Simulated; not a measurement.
Results at the PBE0-D4/def2-TZVP geometry: HOMO–LUMO gap (ωB97M-V/def2-TZVPP) 11.72 eV; HOMO energy (B3LYP/def2-TZVPP) -7.35 eV; size of the dipole moment (ωB97M-V/def2-TZVPP) 3.22 D.

Which molecule gave them?
A. `C[Se][GeH2][F]`
B. `C[NH][GeH]([Cl])[O]C`
C. `[OH][Ge]([F])([F])[F]`
D. `C[C](C)(C)[Ge]([F])([F])[C](C)(C)C`

D. The others give `C[NH][GeH]([Cl])[O]C`: 11.68, -6.90, 2.30; `C[Se][GeH2][F]`: 10.62, -6.73, 2.04; `[OH][Ge]([F])([F])[F]`: 13.94, -10.40, 2.22.

B3LYP here is the variant with VWN-RPA as its local correlation; programs differ in this.

Wall-clock times of runs on species here: PBE0-D4/def2-TZVP vibrational analysis (2 runs), 59 to 93 s each. They ran on 4 threads of Arm Neoverse V1 or Intel Xeon Platinum 8581C. Shared hosts; development build.
